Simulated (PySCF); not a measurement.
# Substituent effects on chemical shifts

Parent skeleton `[CH:1]#[C:2][SiH2:3][CH2:4][SiH2:5][F:6]`; one hydrogen on atom 5 is replaced by X. Hydrogens on one atom are averaged.

All values are calculated (PySCF 2.14): shielding tensors at PBE0/pcSseg-1 (GIAO), coordinates at the GFN2-xTB level. Gas phase, fast rotation and ring inversion assumed for equivalent nuclei, non-relativistic, a single conformation.

Referencing at the same level of theory: TMS for ¹³C and ²⁹Si and ¹H; ¹⁹F vs CFCl3.

Parent (X = H): C1 105.5, C2 86.3, Si3 -70.1, C4 -1.5, Si5 6.7, F6 -226.5, H(C1) 1.97, H(Si3) 4.70, H(C4) 0.04 ppm. Effects are Δδ = δ(X) − δ(H), positive for deshielding.

**Question.** Give Δδ (ppm) for X = NHCH3, Cl, CH2SiH3, F, CHF2.

**Answer.** 
```
      X                       SMILES    C1    C2   Si3    C4    Si5     F6  H(C1)  H(Si3)  H(C4)
  NHCH3       C#C[SiH2]C[Si@@H](F)NC  +1.0  -0.8  -0.2  -0.1  -12.0  +44.5  +0.04   -0.14  -0.14
     Cl       C#C[SiH2]C[Si@@H](F)Cl  +0.7  -0.3  -0.5  +6.4   +9.5  +65.7  +0.02   -0.04  +0.30
CH2SiH3  C#C[SiH2]C[Si@@H](F)C[SiH3]  +0.5  +3.2  -1.5  +2.4  +17.5  +25.6  +0.02   -0.05  +0.04
      F          C#C[SiH2]C[SiH](F)F  +1.2  -0.5  -0.8  +1.7   -7.8  +73.0  +0.05   -0.04  +0.25
   CHF2    C#C[SiH2]C[Si@@H](F)C(F)F  +1.3  +0.0  -2.5  -1.3   +6.9  +25.2  +0.04   -0.03  +0.54
```

**Question.** Which position responds most, and to which substituents?

**Answer.** F6: from +25.2 ppm with CHF2 to +73.0 ppm with F.

Unscaled 19F shifts against computed CFCl3 carry errors that often reach 10 to 50 ppm.

Time and hardware: 6 timed runs behind this (PBE0/pcSseg-1 NMR shielding; inputs of 13 to 19 atoms) took 36 s to 2 min of wall time each (median 87 s), on one thread of Arm Neoverse N1 or Intel Xeon at 2.5 GHz. The hosts were shared with other jobs, which can slow a run.
